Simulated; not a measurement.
One composition, many first guesses: BH2Cl. Multiplicity 1 throughout.

Level of theory: frozen-core MP2/def2-TZVP, restricted.

```
                               start  first stationary point              final structure  point group  ΔE (kcal/mol)
-  ---------------------------------  ----------------------  ---------------------------  -----------  -------------
A                T-shaped, trans H/H                 minimum  same bonds, trigonal planar          C2v            0.0
B  pyramidal, angles summing to 284°                 minimum  same bonds, trigonal planar          C2v            0.0
C               T-shaped, trans Cl/H                 minimum  same bonds, trigonal planar          C2v            0.0
D                    trigonal planar                 minimum  same bonds, trigonal planar          C2v            0.0
```

ΔE is the electronic energy of the final structure above the lowest one found. Bonds are judged by distance (1.2 times the sum of covalent radii, 1.32 for bridging hydrogen, 1.5 where pieces are held stiffly; atoms across a flat four-ring of two O, N, S or halogen bridges, and doubly bridged s-block atoms, are not joined). These are local relaxations, not a global search.
